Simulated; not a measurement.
`O[Si]1(Cl)CN1` and `O[Si]1([SeH])CN1` differ in one atom or group.

PBE0-D4/def2-TZVP geometries, multiplicity 1. Each molecule was computed in one conformer, which needn't be the lowest.

Scalar relativity is left out up to krypton.

```tsv
property	`O[Si]1(Cl)CN1`
size of the dipole moment (ωB97M-V/def2-TZVPP) / D	0.88
LUMO energy (B3LYP/def2-TZVPP) / eV	-0.07
LUMO energy (PBE/def2-TZVPP) / eV	-0.71
HOMO–LUMO gap (ωB97M-V/def2-TZVPP) / eV	11.33
size of the dipole moment (B3LYP/def2-TZVPP) / D	0.83
HOMO energy (ωB97M-V/def2-TZVPP) / eV	-9.40
```

(1) Give the same properties after the change, and the shifts. (Estimate.)

Results:

(1) The calculation gave: 
```json
{"property": "size of the dipole moment (ωB97M-V/def2-TZVPP) / D", "`O[Si]1([SeH])CN1`": "1.23", "shift": "0.35"}
{"property": "LUMO energy (B3LYP/def2-TZVPP) / eV", "`O[Si]1([SeH])CN1`": "-0.35", "shift": "-0.28"}
{"property": "LUMO energy (PBE/def2-TZVPP) / eV", "`O[Si]1([SeH])CN1`": "-0.94", "shift": "-0.23"}
{"property": "HOMO–LUMO gap (ωB97M-V/def2-TZVPP) / eV", "`O[Si]1([SeH])CN1`": "10.66", "shift": "-0.67"}
{"property": "size of the dipole moment (B3LYP/def2-TZVPP) / D", "`O[Si]1([SeH])CN1`": "1.20", "shift": "0.37"}
{"property": "HOMO energy (ωB97M-V/def2-TZVPP) / eV", "`O[Si]1([SeH])CN1`": "-8.99", "shift": "0.41"}
```

With PBE0 the HOMO rises by 0.34 eV and the LUMO falls by 0.31 eV, so the gap narrows by about 0.65 eV. PBE moves the HOMO by 0.28 eV and ωB97M-V by 0.41 eV. Dipoles are sizes alone; their direction can turn.

B3LYP here is the variant with VWN-RPA as its local correlation; programs differ in this.

Spin–orbit coupling is left out; it splits and shifts lone-pair levels of the heavy atoms by tenths of an eV.

Positive LUMOs are unbound, so they and the gaps depend on the basis.

Wall-clock times of runs on species here (9 to 10 atoms): PBE0-D4/def2-TZVPP single point (2 runs), 2.2 to 4.2 s each; wB97M-V/def2-TZVPP single point (2 runs), 8 to 15 s each; PBE0-D4/def2-TZVP relaxation (2 runs), 26 to 78 s each. They ran on 4 threads of Arm Neoverse V1 or Arm Neoverse V2. The hosts were shared, so the times are rough. The program was a development build.
